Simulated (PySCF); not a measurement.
Simulated absorption spectrum

C₅H₈F₃N.
SMILES: `CC(C)=NCC(F)(F)F`

Theory: TDDFT PBE0/def2-SVPD, vertical, gas phase, core orbitals frozen in the response in PySCF. One conformer (not necessarily the lowest) at the GFN2-xTB geometry, without solvent, vibrations or thermal averaging. Torsions of this conformer, `[CH3:1][C:2]([CH3:3])=[N:4][CH2:5][C:6]([F:7])([F:8])[F:9]`: C2–N4–C5–C6 180°, N4–C5–C6–F7 61°.

Computed states:

```csv
state,E (eV),f
S1,5.18,0.0005
S2,6.73,0.011
S3,7.58,0.029
S4,7.65,0.341
S5,7.71,0.014
S6,8.09,0.013
```

Broadening: Gaussians 0.3 eV wide at half height, area fixed by f = 4.319×10⁻⁹ ∫ε dν̃. The cross-section is σ = 3.8235×10⁻²¹ ε cm², given in Mb (10⁻¹⁸ cm²). The width is an assumption, not a result. The curve ends short of the highest state used, and states not computed would add to its high-energy end.

Q: Give the broadened spectrum and its maxima.

A: 
```json
{"E (eV)": "4.73", "σ (Mb)": "0.00"}
{"E (eV)": "4.83", "σ (Mb)": "0.00"}
{"E (eV)": "4.92", "σ (Mb)": "0.02"}
{"E (eV)": "5.02", "σ (Mb)": "0.07"}
{"E (eV)": "5.12", "σ (Mb)": "0.15"}
{"E (eV)": "5.21", "σ (Mb)": "0.17"}
{"E (eV)": "5.31", "σ (Mb)": "0.10"}
{"E (eV)": "5.40", "σ (Mb)": "0.04"}
{"E (eV)": "5.50", "σ (Mb)": "0.01"}
{"E (eV)": "5.59", "σ (Mb)": "0.00"}
{"E (eV)": "5.69", "σ (Mb)": "0.00"}
{"E (eV)": "5.78", "σ (Mb)": "0.00"}
{"E (eV)": "5.88", "σ (Mb)": "0.00"}
{"E (eV)": "5.97", "σ (Mb)": "0.00"}
{"E (eV)": "6.07", "σ (Mb)": "0.00"}
{"E (eV)": "6.16", "σ (Mb)": "0.00"}
{"E (eV)": "6.26", "σ (Mb)": "0.00"}
{"E (eV)": "6.35", "σ (Mb)": "0.04"}
{"E (eV)": "6.45", "σ (Mb)": "0.33"}
{"E (eV)": "6.54", "σ (Mb)": "1.21"}
{"E (eV)": "6.64", "σ (Mb)": "2.89"}
{"E (eV)": "6.73", "σ (Mb)": "3.71"}
{"E (eV)": "6.83", "σ (Mb)": "2.73"}
{"E (eV)": "6.92", "σ (Mb)": "1.23"}
{"E (eV)": "7.02", "σ (Mb)": "0.28"}
{"E (eV)": "7.11", "σ (Mb)": "0.07"}
{"E (eV)": "7.21", "σ (Mb)": "0.46"}
{"E (eV)": "7.30", "σ (Mb)": "3.64"}
{"E (eV)": "7.40", "σ (Mb)": "21.18"}
{"E (eV)": "7.49", "σ (Mb)": "62.48"}
```

Maxima: 239 nm (5.18 eV), ε about 44, made up of S1 (100%); 184 nm (6.73 eV), ε about 970, made up of S2 (100%) (ε in L mol⁻¹ cm⁻¹; maxima over ε = 5, shares over 10%). At its high-energy end, 7.49 eV, the curve is still rising (ε about 16000, from S3 and S4).

Q: On this curve, what absorbance would a 10⁻⁴ mol/L sample give at 248 nm over a 1 cm path?

A: 248 nm is 4.999 eV, where ε is about 15 L mol⁻¹ cm⁻¹, so A = ε c l ≈ 0.0015 (Beer–Lambert, with the gas-phase spectrum and the assumed width).

Q: What would ε be at 6.73 eV, the highest of these maxima, with half the width (0.15 eV)?

A: About 1940 L mol⁻¹ cm⁻¹ against 971, a factor of about 2.00; a lone state at its own centre would give exactly 2.

Q: Coming from long wavelengths, where does ε first pass 100 L mol⁻¹ cm⁻¹?

A: At about 192 nm (6.46 eV), 1.27 eV above S1.

The TDDFT PBE0/def2-SVPD run behind this (17 atoms in its input) took 51 s on one thread of Arm Neoverse V2, with a peak memory of 1 GiB. The host was shared, so the time is rough.
